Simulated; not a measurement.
Relaxed structures of CH₄BOS (charge +1), closed shell (PBE0-D4/def2-TZVP; forces vanish, vibrations not checked; lower isomers may exist, and structures with a doubtful reference or unclear bonds are left out; Å). Basis: def2-TZVPP; cores frozen in the correlated methods.

Question: Rank them by CCSD(T) energy, lowest first, and give each one's height above the lowest. Links in brackets join atoms within 1.22 times the sum of their covalent radii (1.1 for two metals). (To be estimated.)
A.
CH₄BOS ([BH2][SH][CH][O]), total charge +1
```
8
angstrom
C -0.9132 0.7436 -0.0502
O -1.9367 0.4013 0.3562
B 1.8054 -0.6667 0.0009
S 0.2311 -0.6020 -0.9594
H 2.2973 0.3894 0.2161
H -0.3996 1.7132 -0.0802
H 2.2149 -1.7436 0.2672
H -0.4220 -1.7257 -0.5898
```
B.
CH₄BOS ([CH2][O][BH][SH]), total charge +1
```
8
angstrom
C -0.8629 1.2805 0.5061
O -0.4288 0.1626 0.7855
B 0.5647 -0.6862 0.1222
S 0.0471 -1.4361 -1.3634
H -1.6231 1.7017 1.1662
H -0.4942 1.8279 -0.3665
H 1.5828 -0.7735 0.7163
H 1.2143 -2.0769 -1.5665
```
C.
CH₄BOS ([OH2][CH][B][SH]), total charge +1
```
8
angstrom
C 0.1332 0.0472 0.7849
O -0.5509 1.3368 0.6393
B 0.1679 -0.8909 -0.2593
S 0.1247 -2.1168 -1.4426
H -1.5192 1.3062 0.5644
H -0.1465 1.9788 0.0326
H 0.5659 -0.0203 1.7713
H 1.2676 -1.7500 -2.0650
```

Answer: Computed: B (0.00 kcal/mol), A (38.03 kcal/mol), C (45.21 kcal/mol). Heights count from the lowest.

No T1 diagnostic of these runs exceeds 0.020.

For scale, one of the runs: CCSD(T)/def2-TZVPP, 191 basis functions, launched by `dft run in.yaml --threads 2 --pin off --events-out ev --progress --plain --max-ram 4352MiB`. The run took 66 s on 2 CPU threads of an Arm Neoverse V1 (shared host), with 2.1 GiB of host memory at its peak.
